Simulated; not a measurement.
`N[SiH](Cl)[InH2]` + `C=N` → `C=N[SiH](N)Cl` + `[InH3]`  (cleavage of the Si–In bond)

Calculated with an electronic-structure code (gas phase, PBE0-D4/def2-TZVP geometries, no zero-point term in ΔE). CCSD(T)/CBS adds triple-zeta CCSD(T) − MP2 to the extrapolated MP2 energy (def2 sets, frozen cores). This one scheme is used for every species. Functionals use def2-TZVPP. Elements past krypton have def2 core potentials. For In outer-core shells are correlated without core-valence functions, which leaves a few kJ/mol of doubt a bond. One conformer a species, not always the lowest.

Is it downhill or uphill in electronic energy at CCSD(T)/CBS, and by how much? (An estimate is asked.)

The calculation gave: Downhill: ΔE = -23.7 kJ/mol.

What do these levels give: BLYP-D4, CAM-B3LYP-D4, BHLYP, CAM-B3LYP, MP2/def2-SVP, SCS-MP2/def2-QZVPP? (Best estimate.)

The calculation gave: BLYP-D4 -24.4, CAM-B3LYP-D4 -35.5, BHLYP -34.2, CAM-B3LYP -34.1, MP2/def2-SVP -30.8, SCS-MP2/def2-QZVPP -30.1 kJ/mol.

Largest T1 diagnostic among the species: 0.014.

From BLYP to BHLYP (50 % exact exchange), in def2-TZVPP and without D4, ΔE moves by −15.7 kJ/mol. In def2-TZVPP, CCSD(T) changes the Hartree–Fock value by +16.3 kJ/mol (the triples alone add +1.1 kJ/mol) and MP2 changes it by +12.6 kJ/mol.

Wall-clock times of runs on species here (4 to 10 atoms): BLYP-D4/def2-TZVPP single point (4 runs), 0.9 to 2.4 s each; PBE0-D4/def2-TZVP vibrational analysis (4 runs), 11 s to 2.3 min each. They ran on 2 to 4 threads of Arm Neoverse V1 or Arm Neoverse V2 (where recorded). Some hosts were shared, so the times are rough. The program was a development build.
